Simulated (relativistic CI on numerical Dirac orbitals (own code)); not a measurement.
## Electric-dipole transitions in Th80+

These numbers are calculated, not measured: Dirac-Coulomb-Breit CI, separate exchange-only KLI orbitals for each configuration, model QED (radiative potential, 1s self-energy scaled to tabulated hydrogen-like ionisation energies), unscaled Slater integrals (own radial code, finite nucleus).

CI space (outside the closed core 1s2): 2s2 2p6, 2s2 2p5 3s, 2s2 2p5 3p, 2s2 2p5 3d, 2s 2p6 3s, 2s 2p6 3p, 2s 2p6 3d, 2s2 2p5 4s, 2s2 2p5 4p, 2s2 2p5 4d, 2s2 2p5 4f, 2s2 2p4 3s2, 2s2 2p4 3s 3p, 2s2 2p5 5s, 2s2 2p4 3s 3d, 2s2 2p5 5p, 2s2 2p4 3p2, 2s2 2p5 5d, 2s2 2p5 5f, 2s2 2p5 5g, 2s 2p6 4s, 2s2 2p4 3p 3d, 2s 2p6 4p, 2s 2p5 3s2, 2s 2p6 4d, 2s2 2p4 3d2, 2s 2p6 4f, 2s 2p5 3s 3p, 2s 2p5 3s 3d, 2s 2p5 3p2, 2s 2p6 5s, 2s 2p5 3p 3d, 2s 2p6 5p, 2s 2p6 5d, 2s 2p6 5f, 2s 2p6 5g. Levels of other configurations are missing.

```
λ vac (nm)                  Lower                   Upper   A (s⁻¹)        gf  Branching (%)
   0.06745       2s2 2p6 1S_0 [1]   2s2 2p5 4d 1P°_1 [53]  2.32e+15  4.74e-01           88.6
   0.07186       2s2 2p6 1S_0 [1]   2s2 2p5 3d 3D°_1 [29]  4.03e+15  9.36e-01           99.8
   0.08865       2s2 2p6 1S_0 [1]   2s2 2p5 3d 1P°_1 [17]  6.37e+15  2.25e+00          100.0
   0.18979  2s2 2p5 3d 3F°_4 [14]    2s2 2p5 5f 3G_5 [82]  2.07e+14  1.23e+00           65.0
   0.21590    2s2 2p5 3p 3D_2 [5]   2s2 2p5 4d 3F°_3 [47]  2.19e+14  1.07e+00           78.9
   0.25516   2s2 2p5 3p 3D_2 [26]  2s2 2p5 4d 3F°_3 [103]  2.99e+14  2.04e+00           99.1
   0.25517    2s2 2p5 3p 1P_1 [7]   2s2 2p5 4d 1D°_2 [51]  1.91e+14  9.30e-01           62.8
   0.25532    2s2 2p5 3p 3D_3 [6]   2s2 2p5 4d 3F°_4 [50]  3.00e+14  2.64e+00           99.2
   0.25581    2s2 2p5 3p 3P_2 [8]   2s2 2p5 4d 3D°_3 [52]  2.39e+14  1.64e+00           79.5
   0.26436  2s2 2p5 3d 3F°_2 [28]   2s2 2p5 4f 3G_3 [106]  5.91e+14  4.34e+00           93.1
   0.26460  2s2 2p5 3d 3P°_1 [12]    2s2 2p5 4f 3F_2 [56]  3.66e+14  1.92e+00           56.0
   0.26463    2s 2p6 3d 3D_1 [38]   2s 2p6 4f 3F°_2 [119]  5.16e+14  2.71e+00           65.1
   0.26468  2s2 2p5 3d 3F°_3 [11]    2s2 2p5 4f 3G_4 [54]  5.90e+14  5.58e+00           93.1
   0.26502    2s 2p6 3d 3D_2 [39]   2s 2p6 4f 3F°_3 [118]  5.78e+14  4.26e+00           72.9
   0.26513  2s2 2p5 3d 3D°_2 [13]    2s2 2p5 4f 3F_3 [57]  4.70e+14  3.46e+00           73.8
   0.26517  2s2 2p5 3d 3D°_2 [13]    2s2 2p5 4f 3F_2 [56]  2.17e+14  1.14e+00           33.1
   0.26582  2s2 2p5 3d 3D°_1 [29]   2s2 2p5 4f 3F_2 [107]  5.29e+14  2.80e+00           81.5
   0.27453  2s2 2p5 3d 3F°_4 [14]    2s2 2p5 4f 3G_5 [58]  6.05e+14  7.52e+00           99.6
   0.27469    2s 2p6 3d 3D_3 [40]   2s 2p6 4f 3F°_4 [120]  5.89e+14  6.00e+00           77.0
   0.27470  2s2 2p5 3d 3P°_2 [30]   2s2 2p5 4f 3D_3 [109]  5.76e+14  4.56e+00           94.4
   0.27490  2s2 2p5 3d 1D°_2 [15]    2s2 2p5 4f 1F_3 [60]  5.02e+14  3.98e+00           80.4
   0.27492  2s2 2p5 3d 3F°_3 [31]   2s2 2p5 4f 3G_4 [108]  6.04e+14  6.16e+00           99.5
   0.27563  2s2 2p5 3d 3D°_3 [16]    2s2 2p5 4f 3F_4 [61]  5.37e+14  5.51e+00           88.6
   0.27574    2s 2p6 3d 1D_2 [41]   2s 2p6 4f 1F°_3 [121]  5.50e+14  4.39e+00           72.2
   0.27788  2s2 2p5 3d 1P°_1 [17]    2s2 2p5 4f 1D_2 [59]  4.96e+14  2.87e+00           75.8
   0.29685    2s2 2p5 3p 3D_3 [6]    2s 2p6 3p 3P°_2 [32]  1.95e+14  1.29e+00           83.7
   0.29702   2s2 2p5 3s 3P°_2 [2]     2s 2p6 3s 3S_1 [22]  1.31e+14  5.19e-01           83.1
   0.57122  2s2 2p5 4d 3F°_3 [47]    2s2 2p5 5f 3G_4 [78]  1.05e+14  4.61e+00           31.4
   0.59011  2s2 2p5 4d 3F°_4 [50]    2s2 2p5 5f 3G_5 [82]  1.11e+14  6.37e+00           34.8
   0.59071  2s2 2p5 4d 1D°_2 [51]    2s2 2p5 5f 1F_3 [84]  9.08e+13  3.32e+00           28.2
   0.59180  2s2 2p5 4d 3D°_3 [52]    2s2 2p5 5f 3F_4 [85]  9.90e+13  4.68e+00           31.0
   0.60151   2s2 2p5 4f 3G_4 [54]   2s2 2p5 5g 3H°_5 [86]  1.81e+14  1.08e+01           94.8
   0.60175  2s2 2p5 4f 3G_3 [106]  2s2 2p5 5g 3H°_4 [136]  1.80e+14  8.81e+00           94.5
   0.60180   2s2 2p5 4f 3D_1 [55]   2s2 2p5 5g 3F°_2 [87]  1.44e+14  3.90e+00           75.5
   0.60203  2s2 2p5 4f 3F_2 [107]  2s2 2p5 5g 3G°_3 [137]  1.72e+14  6.54e+00           90.0
   0.60230   2s2 2p5 4f 3F_2 [56]   2s2 2p5 5g 3G°_3 [88]  1.46e+14  5.56e+00           76.9
   0.60247   2s2 2p5 4f 3F_3 [57]   2s2 2p5 5g 3G°_4 [89]  1.61e+14  7.87e+00           84.5
   0.61003   2s2 2p5 4f 3G_5 [58]   2s2 2p5 5g 3H°_6 [90]  1.83e+14  1.33e+01           98.1
   0.61045  2s2 2p5 4f 3G_4 [108]  2s2 2p5 5g 3H°_5 [138]  1.83e+14  1.13e+01           97.9
   0.61047  2s2 2p5 4f 3D_3 [109]  2s2 2p5 5g 3F°_4 [139]  1.78e+14  8.97e+00           95.2
   0.61098   2s2 2p5 4f 1F_3 [60]   2s2 2p5 5g 1G°_4 [92]  1.63e+14  8.20e+00           87.3
   0.61100   2s2 2p5 4f 1D_2 [59]   2s2 2p5 5g 1F°_3 [91]  1.63e+14  6.39e+00           87.5
   0.61108   2s2 2p5 4f 3F_4 [61]   2s2 2p5 5g 3G°_5 [93]  1.71e+14  1.05e+01           91.4
    1.0400    2s2 2p5 3p 3D_2 [5]   2s2 2p5 3d 3F°_3 [11]  8.28e+12  9.40e-01           99.9
    1.0467   2s2 2p5 3s 3P°_2 [2]     2s2 2p5 3p 3D_3 [6]  1.15e+13  1.32e+00          100.0
```

Terms are leading LS components. Brackets give the number of a level in order of energy, since labels repeat. The list gives strong lines, with weight on those to low levels, without lines whose two gauges differ by over a factor of 2.5, among the lowest 139 of 838 levels, so that lines to higher ones, which can be the strongest, are missing. Levels whose partners in the same complex of configurations lie outside the list can be far off, and so can their lines. Rates are taken at the computed energies, electric ones in the length gauge.

At this charge energies of transitions that change n are usually good to better than 1 %, and those within a shell (Δn = 0) to a few per cent.

Task: From the table, what is the radiative lifetime of 2s2 2p5 5f 3G_5?

Result: The listed rates from this level add up to about 3.18e+14 s⁻¹, 100 % of its decay; with all channels τ = 3.14e-15 s.

LS names give the leading component of a level, which can be under half, so a name can repeat, a term be missing and a line seem to break the LS rules.

The run behind this took 3.8 s of wall time on one thread (processor not recorded).
